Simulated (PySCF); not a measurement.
# V(CN)4: angle to the S4 axis as a parameter

V(CN)4 holds V(IV), d1, at total charge 0. The structure is a model geometry with rigid ligands and bond lengths from ionic radii, not a minimum; coordination tetrahedral, point group Td, metal–donor distances 1.86 Å.

The d shell alone is too small an active space for V(CN)4 (an active orbital has only 0.66 squared overlap with the free ion's shell): its levels, fitted parameters, g values and moments show what this model gives and aren't sound predictions.

```
9

V     0.0000    0.0000    0.0000
C     1.0739    1.0739    1.0739
N     1.7465    1.7465    1.7465
C    -1.0739   -1.0739    1.0739
N    -1.7465   -1.7465    1.7465
C    -1.0739    1.0739   -1.0739
N    -1.7465    1.7465   -1.7465
C     1.0739   -1.0739   -1.0739
N     1.7465   -1.7465   -1.7465
```

Method (PySCF 2.14, density fitting): CASSCF(1,5) with orbitals averaged over all microstates of the shell, strongly contracted NEVPT2 on the averaged canonical orbitals; basis x2c-TZVPall on the metal, x2c-SVPall elsewhere; spin-free X2C; gas phase; spin-orbit coupling by state interaction with the mean-field operator over all roots.

The angle between each bond and z is 54.7° in a regular tetrahedron, less in an elongated one and 90° in a plane.

```csv
angle to the S4 axis,group,ground,next state (NEVPT2) / cm⁻¹,orbital energies above the lowest (NEVPT2 fit) / cm⁻¹,μeff(300 K) / μB
45.0°,D2d,2B1 (from 2E),2A1 (from 2E) 2288,0 2288 8825 21783 21783,1.73
50.0°,D2d,2B1 (from 2E),2A1 (from 2E) 1023,0 1023 12576 19140 19140,1.73
54.7°,Td,2E,2T2 16491,0 0 16491 16491 16491,1.73
60.0°,D2d,2A1 (from 2E),2B1 (from 2E) 873,0 873 14229 14229 22125,1.73
65.0°,D2d,?,?,?,?
72.0°,D2d,2A1,2B1 2311,0 2311 7757 7757 36466,1.73
```

Question: Fill in the row at 65.0°.

Answer: ground: 2A1 (from 2E); next state (NEVPT2) / cm⁻¹: 2B1 (from 2E) 1501; orbital energies above the lowest (NEVPT2 fit) / cm⁻¹: 0 1501 11681 11681 27724; μeff(300 K) / μB: 1.73.

At 54.7° the ground state is orbitally degenerate, so the regular structure would distort there (Jahn–Teller).

The geometry is a model, and the complex may not exist in this form. Charge-transfer states lie outside this active space and may come lower than some of these levels. NEVPT2 on the d shell alone tends to put d–d bands too high for such charged or covalently bound ions.

Timing: 6 timed runs behind this (inputs of 9 atoms) needed 9.1 to 11 s of wall time each (median 9.6 s), on one thread of Arm Neoverse V1. The hosts were shared with other jobs, which can slow a run.
